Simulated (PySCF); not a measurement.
SiClBr, SMILES Cl[Si]Br (connectivity only; charge and spin as stated), neutral, multiplicity 1. Heavy atoms are numbered as in [Si:1]([Cl:2])[Br:3].

Geometry optimised at PBE0-D3(BJ)/def2-TZVP.

The numbers are results of M06-2X/def2-TZVPD run with PySCF, not measurements.

Mulliken values depend strongly on the basis, most of all with diffuse functions as here. ESP charges are fitted to the potential on shells at 1.4 to 2.0 van der Waals radii. Atomic charges (e), one atom of each kind:

| atom | Mulliken | IAO | ESP fit | meta-Löwdin |
|---|---|---|---|---|
| Si1 | 0.41 | 0.53 | 0.19 | 0.50 |
| Cl2 | -0.22 | -0.29 | -0.09 | -0.26 |
| Br3 | -0.20 | -0.24 | -0.10 | -0.24 |
